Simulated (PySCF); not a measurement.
Screening by computed properties: pick the candidate that meets the target.

Species are written as SMILES; each is one conformer at its optimised geometry, gas phase, non-relativistic unless stated; the electronic structure was computed with PySCF and density fitting.

The conformers computed, where there is a choice (atom-mapped SMILES and torsion angles):
- `[CH3:1][CH2:2]/[CH:3]=[C:4]\[SiH2:5][PH2:6]`: C1–C2–C3–C4 117°, C3–C4–Si5–P6 -2°, H–P6–Si5–C4 50°, H–P6–Si5–C4 -43°
- `[CH2:1]=[C:2]=[CH:3][C:4]([F:5])[O:6][CH:7]([F:8])[F:9]`: C2–C3–C4–F5 178°, C3–C4–O6–C7 131°, C4–O6–C7–F8 -83°
- `[SiH3:1][O:2][C:3]1[CH2:4][CH2:5]1`: Si1–O2–C3–C4 -20°
- `[CH3:1][CH2:2]/[C:3]=[CH:4]/[SiH2:5][PH2:6]`: C1–C2–C3–C4 -110°, C3–C4–Si5–P6 -1°, H–P6–Si5–C4 88°, H–P6–Si5–C4 -179°
- `[CH2:1]=[CH:2][O:3]/[C:4]([F:5])=[C:6]/[CH:7]([F:8])[F:9]`: C1–C2–O3–C4 180°, C2–O3–C4–F5 -1°, C4–C6–C7–F8 -124°
- `[CH2:1][C:2](=[CH2:3])[O:4][SiH3:5]`: C1–C2–O4–Si5 180°

(1) Wanted: smallest rotational constant below 1 GHz (GFN2-xTB) and isotropic g value above 2.003 (unrestricted B3LYP/pcH-1, mean-field spin–orbit), at GFN2-xTB geometries. Which candidate meets both?
A. `C=CO/C(F)=[C]/C(F)F` [radical]
B. `CC/C=[C]\[SiH2]P` [radical]
C. `CC/[C]=C/[SiH2]P` [radical]
D. `[CH2]C(=C)O[SiH3]` [radical]
E. `C(F)(F)O[C](F)C=C=C` [radical]
F. `[SiH3]O[C]1CC1` [radical]

Answers

(1) E. Computed values:
```csv
species,smallest rotational constant,isotropic g value
C=CO/C(F)=[C]/C(F)F [radical],0.624 GHz,2.00211
C(F)(F)O[C](F)C=C=C [radical],0.816 GHz,2.00307
CC/C=[C]\[SiH2]P [radical],0.903 GHz,2.00192
CC/[C]=C/[SiH2]P [radical],1.203 GHz,2.00294
[CH2]C(=C)O[SiH3] [radical],2.031 GHz,2.00255
[SiH3]O[C]1CC1 [radical],2.088 GHz,2.00327
```

Run times: 6 timed runs behind this (inputs of 12 to 16 atoms) took 30 s to 2.1 min of wall time each (median 47 s), on one thread of various AMD EPYC, Arm Neoverse and Intel Xeon processors. The hosts were shared with other jobs, which can slow a run.
